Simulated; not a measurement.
H3Si, charge +1, singlet, geometry from GFN2-xTB (a state made from the parent by changing its charge); CAM-B3LYP/6-31G* in the program.

Here is a job for the program.
Input:
```yaml
crystal:
  periodic: [false, false, false]
  atoms:
    - {symbol: Si, position_ang: [0.00000000, -0.00000000, -0.00000000]}
    - {symbol: H, position_ang: [-0.00225122, 1.46487536, -0.01035909]}
    - {symbol: H, position_ang: [1.26905148, -0.73079251, -0.03772063]}
    - {symbol: H, position_ang: [-1.26680026, -0.73408285, 0.04807972]}
basis:
  gaussian:
    orbitals: 6-31G*
hamiltonian:
  xc: cam_b3lyp
total_charge: 1
```

It wrote (shortened):

```
Functional definition: CAM-B3LYP
261 factors; integrals over basis functions are off by at most 9.3e-4 eV
109 factors; integrals over basis functions are off by at most 5.7e-6 eV
mean field evaluation 1: about -7915.9774 eV, gradient 4.9e0 eV
mean field evaluation 2: about -7916.0510 eV, gradient 4.1e-1 eV
mean field evaluation 4: about -7916.0469 eV, gradient 8.2e-2 eV
mean field evaluation 8: about -7916.0469 eV, gradient 2.6e-4 eV
mean field -7916.04688963 eV, -290.9093575048 hartree, gradient 1.9e-5 eV, S^2 0.000000; 0 other end points of the search recorded, 0 dependent functions left out
reference -7916.04697606 eV, -290.9093606809 hartree; 8, 8 occupied and 17, 17 virtual orbitals, 261 factors
Total energy: -7916.04697606 eV, -290.9093606809 hartree
```
